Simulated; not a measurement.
P IV, 12 electrons, occupied as [Ne] 3s2.

Method: Dirac Kohn-Sham, PBE, spin-unpolarised, spherical densities, finite nucleus; Fermi nuclear charge, rms radius 3.1889 fm; computed with a radial shooting solver on a logarithmic mesh with Libxc functionals.

Energy parts (Ry):
part                       energy
total                  -679.49680
kinetic                 682.14048
electron-nucleus      -1587.87791
Hartree                 270.30759
exchange-correlation    -44.06696

Orbitals (lengths in bohr, moments of r in powers of bohr; r(90%) holds 90 % of the orbital's charge):
orbital  occ.  eigenvalue (Ry)   <1/r>    <r^2>  r(90%)
1s1/2       2        -156.0976   14.65  0.01444   0.185
2s1/2       2        -15.60929   2.831   0.3201   0.814
2p1/2       2        -12.02577   2.731   0.2907   0.805
2p3/2       4        -11.95784   2.714   0.2933   0.808
3s1/2       2         -3.35236  0.8243    3.185    2.47
3p1/2       0         -2.60265  0.7346    3.902    2.77
3p3/2       0         -2.59575  0.7324    3.921    2.77
3d3/2       0         -1.60432  0.5452    5.792    3.46
3d5/2       0         -1.60400  0.5450    5.795    3.46

The highest occupied level is 3s1/2 at -45.611 eV. Summed over all electrons, <r^2> = 8.795 bohr^2, which gives a Langevin (diamagnetic) susceptibility term of -6.97 x 10^-6 cm^3/mol. The electron density at the nucleus is 2394 e/bohr^3. For comparison, the ionisation energy in NIST's Atomic Spectra Database is 51.444 eV (measured). In exact Kohn-Sham theory the highest level is minus the ionisation energy, but local and semilocal functionals leave it too shallow, through self-interaction and a potential that decays too fast; potentials with the right tail come closer.

The calculation behind this took 0.09 s (wall time) on one thread (processor not recorded).
